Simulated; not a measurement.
An input meant for cis-V(MeOH)2(acac)2 (C12H22O6V) (charge 0, quartet).

```yaml
crystal:
  periodic: [false, false, false]
  atoms:
    - {symbol: C, position_ang: [0.793120, -1.122404, 3.233991]}
    - {symbol: C, position_ang: [3.247319, 1.171299, 0.645083]}
    - {symbol: C, position_ang: [-2.457195, 1.010068, 0.478665]}
    - {symbol: C, position_ang: [-3.932333, 0.682417, 0.501317]}
    - {symbol: C, position_ang: [-2.031491, 2.352603, 0.424226]}
    - {symbol: C, position_ang: [-0.680183, 2.783992, 0.388783]}
    - {symbol: C, position_ang: [-0.356822, 4.260696, 0.371389]}
    - {symbol: C, position_ang: [0.383662, -2.787855, -0.660595]}
    - {symbol: C, position_ang: [0.395600, -4.261169, -0.322058]}
    - {symbol: C, position_ang: [0.369935, -2.370184, -2.016740]}
    - {symbol: C, position_ang: [0.402885, -1.032008, -2.457727]}
    - {symbol: C, position_ang: [0.376923, -0.719215, -3.935970]}
    - {symbol: O, position_ang: [0.147069, -0.076965, 2.500158]}
    - {symbol: O, position_ang: [2.499792, 0.096655, 0.066045]}
    - {symbol: O, position_ang: [-1.668072, -0.022509, 0.511390]}
    - {symbol: O, position_ang: [0.332166, 1.988332, 0.365402]}
    - {symbol: O, position_ang: [0.389230, -1.981798, 0.343746]}
    - {symbol: O, position_ang: [0.457874, 0.009030, -1.680416]}
    - {symbol: V, position_ang: [0.315313, 0.003034, 0.309696]}
    - {symbol: H, position_ang: [-0.815508, -0.267087, 2.439923]}
    - {symbol: H, position_ang: [0.415044, -1.160768, 4.277938]}
    - {symbol: H, position_ang: [1.873169, -0.880634, 3.262061]}
    - {symbol: H, position_ang: [0.663601, -2.104134, 2.733066]}
    - {symbol: H, position_ang: [2.394952, 0.256280, -0.898773]}
    - {symbol: H, position_ang: [4.273994, 1.207475, 0.222142]}
    - {symbol: H, position_ang: [3.323498, 0.967521, 1.730646]}
    - {symbol: H, position_ang: [2.729809, 2.142745, 0.503919]}
    - {symbol: H, position_ang: [-4.572145, 1.583136, 0.546774]}
    - {symbol: H, position_ang: [-4.195933, 0.099451, -0.406675]}
    - {symbol: H, position_ang: [-4.162078, 0.027649, 1.367860]}
    - {symbol: H, position_ang: [-2.809759, 3.128507, 0.414967]}
    - {symbol: H, position_ang: [-1.260323, 4.897970, 0.392805]}
    - {symbol: H, position_ang: [0.233646, 4.504927, -0.536869]}
    - {symbol: H, position_ang: [0.282450, 4.516007, 1.242906]}
    - {symbol: H, position_ang: [1.316577, -4.509240, 0.247316]}
    - {symbol: H, position_ang: [-0.461284, -4.500416, 0.341916]}
    - {symbol: H, position_ang: [0.348037, -4.907475, -1.218040]}
    - {symbol: H, position_ang: [0.338848, -3.154116, -2.786339]}
    - {symbol: H, position_ang: [0.397393, -1.626439, -4.567902]}
    - {symbol: H, position_ang: [1.238086, -0.070769, -4.201493]}
    - {symbol: H, position_ang: [-0.536853, -0.134599, -4.174543]}
basis:
  gaussian: {orbitals: def2-mTZVP, fitting: {mean_field: def2-universal-jkfit}}
magnetization: {spin_polarized: true, initial_magnetization: 3}
hamiltonian: {xc: {name: wB97X-D}}
output: {forces: true}
```

```sh
$ dft run in.yaml --threads 2 --pin off --events-out ev --progress --plain --max-ram 22528MiB --backend cuda --devices 0, --max-vram 18GiB
```

Shortened log:

```
Error: YAML parse error: error: line 48 column 19: hamiltonian.xc: no functional is named "wB97X-D"; the names, which are not case-sensitive, are SVWN5, SPW92, PBE, PBE0, PBEsol, revPBE, revPBE0, RPBE, rPW86-PBE, HSE06, wPBEh, LC-wPBE, HISS, HF, BLYP, B3LYP, B3LYP5, BHLYP, CAM-B3LYP, r2SCAN, r2SCANh, r2SCAN0, r2SCAN50, B97, wB97, wB97X, wB97X-V, B97M-V, wB97M-V, B2PLYP, B2GP-PLYP, PBE0-DH, PBE-QIDH
46 |   gaussian: {orbitals: def2-mTZVP, fitting: {mean_field: def2-universal-jkfit}}
47 | magnetization: {spin_polarized: true, initial_magnetization: 3}
48 | hamiltonian: {xc: {name: wB97X-D}}
49 | output: {forces: true}
```

In this input the method's name isn't one that the program takes here. The input was rejected before any iteration.

Run time: the calculation behind this (41 atoms in its input) lasted 0.06 s of wall time on one NVIDIA H100 GPU, with 2 threads of AMD EPYC 7R13. The host and GPU were shared, and the program was a development build.
